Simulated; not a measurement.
Relaxation of C3H10Ge (drawn as [CH3][GeH]([CH3])[CH3]). Method: PBE0/def2-TZVP, restricted as run.

Input:
```yaml
crystal:
  periodic: [false, false, false]
  atoms:
    - { symbol: C, position_ang: [-1.0259, -1.5191, -0.0969] }
    - { symbol: C, position_ang: [1.7695, -0.1311, 0.4701] }
    - { symbol: C, position_ang: [-0.815, 1.6447, -0.0079] }
    - { symbol: Ge, position_ang: [0.101, 0.0078, -0.5173] }
    - { symbol: H, position_ang: [-1.2367, -1.5329, 0.9921] }
    - { symbol: H, position_ang: [-1.9795, -1.4395, -0.6579] }
    - { symbol: H, position_ang: [-0.5029, -2.4541, -0.3848] }
    - { symbol: H, position_ang: [2.292, -1.0663, 0.1821] }
    - { symbol: H, position_ang: [1.5537, -0.1474, 1.5581] }
    - { symbol: H, position_ang: [2.4124, 0.7412, 0.233] }
    - { symbol: H, position_ang: [-1.0263, 1.6253, 1.081] }
    - { symbol: H, position_ang: [-1.7687, 1.7238, -0.5689] }
    - { symbol: H, position_ang: [-0.1717, 2.5167, -0.2449] }
    - { symbol: H, position_ang: [0.3981, 0.0308, -2.038] }
basis:
  gaussian: { orbitals: def2-TZVP }
hamiltonian:
  xc: pbe0
magnetization:
  spin_polarized: false
relax:
  f_tol: 0.004
  max_steps: 150
  escape_saddle: false
```

Output:

```
[...]
integrals: 0.13 GiB planned
1381 factors; their error is unknown
mean field: 1.24 GiB planned
mean field evaluation 1: about -59769.6971 eV, gradient 7.8e1 eV
mean field evaluation 2: about -59764.9429 eV, gradient 8.6e1 eV
mean field evaluation 4: about -59782.6935 eV, gradient 2.2e0 eV
mean field evaluation 8: about -59782.7003 eV, gradient 1.3e-1 eV
mean field evaluation 16: about -59782.9544 eV, gradient 2.5e-4 eV
mean field -59782.95438370 eV, -2196.9830512590 hartree, gradient 1.1e-5 eV, S^2 0.000000; 0 other end points of the search recorded, 0 dependent functions left out
the calculation of the forces begins
reference -59782.95441780 eV, -2196.9830525124 hartree; 30, 30 occupied and 171, 171 virtual orbitals, 1381 factors
relax step   1: F+E_penalty+E_count = -59782.95438370 eV  Δ(F+E_penalty+E_count) = +0.000e0 eV  max|allowed force component| = 5.851e-1 eV/Å  Δτ_max = 0.0000 Å  (27 SCF iters, accepted)
these checks for a lower state are left out or cut short: starts, cluster_reference, orbital_swaps, neighbouring_geometries, increment
integrals: 0.13 GiB planned
1381 factors; their error is unknown
mean field: 1.24 GiB planned
mean field -59783.02176784 eV, -2196.9855275806 hartree, gradient 1.1e-5 eV, S^2 0.000000; 0 other end points of the search recorded, 0 dependent functions left out
the calculation of the forces begins
reference -59783.02180183 eV, -2196.9855288296 hartree; 30, 30 occupied and 171, 171 virtual orbitals, 1381 factors
relax step   2: F+E_penalty+E_count = -59783.02176784 eV  Δ(F+E_penalty+E_count) = -6.738e-2 eV  max|allowed force component| = 1.684e-1 eV/Å  Δτ_max = 0.0525 Å  (29 SCF iters, accepted)
these checks for a lower state are left out or cut short: starts, cluster_reference, orbital_swaps, neighbouring_geometries, increment
integrals: 0.13 GiB planned
1381 factors; their error is unknown
mean field: 1.24 GiB planned
mean field evaluation 32: about -59783.0258 eV, gradient 1.1e-5 eV
mean field -59783.02579251 eV, -2196.9856754843 hartree, gradient 1.1e-5 eV, S^2 0.000000; 0 other end points of the search recorded, 0 dependent functions left out
the calculation of the forces begins
reference -59783.02582646 eV, -2196.9856767320 hartree; 30, 30 occupied and 171, 171 virtual orbitals, 1381 factors
relax step   3: F+E_penalty+E_count = -59783.02579251 eV  Δ(F+E_penalty+E_count) = -4.025e-3 eV  max|allowed force component| = 4.633e-2 eV/Å  Δτ_max = 0.0092 Å  (29 SCF iters, accepted)
these checks for a lower state are left out or cut short: starts, cluster_reference, orbital_swaps, neighbouring_geometries, increment
integrals: 0.13 GiB planned
1381 factors; their error is unknown
mean field: 1.24 GiB planned
mean field -59783.02615334 eV, -2196.9856887448 hartree, gradient 1.1e-5 eV, S^2 0.000000; 0 other end points of the search recorded, 0 dependent functions left out
the calculation of the forces begins
reference -59783.02618727 eV, -2196.9856899917 hartree; 30, 30 occupied and 171, 171 virtual orbitals, 1381 factors
relax step   4: F+E_penalty+E_count = -59783.02615334 eV  Δ(F+E_penalty+E_count) = -3.608e-4 eV  max|allowed force component| = 1.530e-2 eV/Å  Δτ_max = 0.0045 Å  (30 SCF iters, accepted)
these checks for a lower state are left out or cut short: starts, cluster_reference, orbital_swaps, neighbouring_geometries, increment
integrals: 0.13 GiB planned
1381 factors; their error is unknown
mean field: 1.24 GiB planned
mean field -59783.02618044 eV, -2196.9856897407 hartree, gradient 1.2e-5 eV, S^2 0.000000; 0 other end points of the search recorded, 0 dependent functions left out
the calculation of the forces begins
reference -59783.02621437 eV, -2196.9856909876 hartree; 30, 30 occupied and 171, 171 virtual orbitals, 1381 factors
relax step   5: F+E_penalty+E_count = -59783.02618044 eV  Δ(F+E_penalty+E_count) = -2.710e-5 eV  max|allowed force component| = 3.404e-3 eV/Å  Δτ_max = 0.0008 Å  (22 SCF iters, accepted)
integrals: 0.13 GiB planned
1381 factors; their error is unknown
mean field: 1.24 GiB planned
mean field evaluation 64: about -59783.0262 eV, gradient 5.9e-5 eV
mean field -59783.02618044 eV, -2196.9856897407 hartree, gradient 1.2e-5 eV, S^2 0.000000; 1 other end points of the search recorded, 0 dependent functions left out
the calculation of the forces begins
reference -59783.02621437 eV, -2196.9856909876 hartree; 30, 30 occupied and 171, 171 virtual orbitals, 1381 factors
Total energy: -59783.02621437 eV, -2196.9856909876 hartree
Atom 0 at    -1.036592    -1.536405    -0.103075 Å, force    -0.002419    -0.003186     0.001289 eV/Å
Atom 1 at     1.790818    -0.132583     0.470332 Å, force     0.003392    -0.000290     0.002445 eV/Å
Atom 2 at    -0.823391     1.663631    -0.013144 Å, force    -0.001987     0.003404     0.001465 eV/Å
Atom 3 at     0.098518     0.007633    -0.504331 Å, force     0.000494     0.000035    -0.002499 eV/Å
Atom 4 at    -1.260874    -1.575376     0.964882 Å, force    -0.000294    -0.000250     0.000626 eV/Å
Atom 5 at    -1.978981    -1.474938    -0.650067 Å, force     0.000172     0.000767    -0.000480 eV/Å
Atom 6 at    -0.537326    -2.465490    -0.383449 Å, force     0.000760     0.000362    -0.000375 eV/Å
Atom 7 at     2.319535    -1.046966     0.195673 Å, force    -0.000583    -0.000303    -0.000651 eV/Å
Atom 8 at     1.608517    -0.151003     1.546797 Å, force     0.000158    -0.000038     0.000720 eV/Å
Atom 9 at     2.436959     0.717795     0.245756 Å, force    -0.000535     0.000417    -0.000617 eV/Å
Atom 10 at    -1.044772     1.672070     1.056094 Å, force    -0.000262     0.000251     0.000641 eV/Å
Atom 11 at    -1.763425     1.758416    -0.559428 Å, force     0.000079    -0.000754    -0.000534 eV/Å
Atom 12 at    -0.204227     2.532543    -0.242714 Å, force     0.000707    -0.000438    -0.000390 eV/Å
Atom 13 at     0.395241     0.030571    -2.023525 Å, force     0.000317     0.000022    -0.001641 eV/Å
Dipole moment:    -0.020652    -0.001589     0.105763 e Å
```

Vibrations at the relaxed geometry, end of the output:

```
Atom 6 at    -0.537326    -2.465490    -0.383449 Å, force     0.000759     0.000364    -0.000375 eV/Å
Atom 7 at     2.319535    -1.046966     0.195673 Å, force    -0.000584    -0.000300    -0.000650 eV/Å
Atom 8 at     1.608517    -0.151003     1.546797 Å, force     0.000158    -0.000038     0.000720 eV/Å
Atom 9 at     2.436959     0.717795     0.245756 Å, force    -0.000536     0.000416    -0.000616 eV/Å
Atom 10 at    -1.044771     1.672070     1.056094 Å, force    -0.000262     0.000251     0.000641 eV/Å
Atom 11 at    -1.763425     1.758416    -0.559428 Å, force     0.000081    -0.000754    -0.000533 eV/Å
Atom 12 at    -0.204227     2.532543    -0.242714 Å, force     0.000707    -0.000438    -0.000390 eV/Å
Atom 13 at     0.395241     0.030571    -2.023525 Å, force     0.000317     0.000022    -0.001640 eV/Å
Dipole moment:    -0.020652    -0.001588     0.105764 e Å
Vibrations: 123.36 133.22 134.24 173.37 173.39 185.85 578.40 599.38 599.40 619.55 619.56 704.22 838.12 838.19 842.49 856.35 856.37 1258.80 1258.82 1269.03 1448.79 1452.52 1452.57 1460.00 1460.17 1467.05 2102.98 3056.75 3056.75 3057.10 3143.42 3143.43 3144.46 3147.49 3147.99 3147.99 cm⁻¹, zero-point energy 3.195791 eV
```

Outcome: the intended bonds are there; minimum. Bonds are judged by distance (1.2 times the sum of covalent radii, 1.32 for bridging hydrogen, 1.5 where pieces are held stiffly; atoms across a flat four-ring of two O, N, S or halogen bridges, and doubly bridged s-block atoms, are not joined).
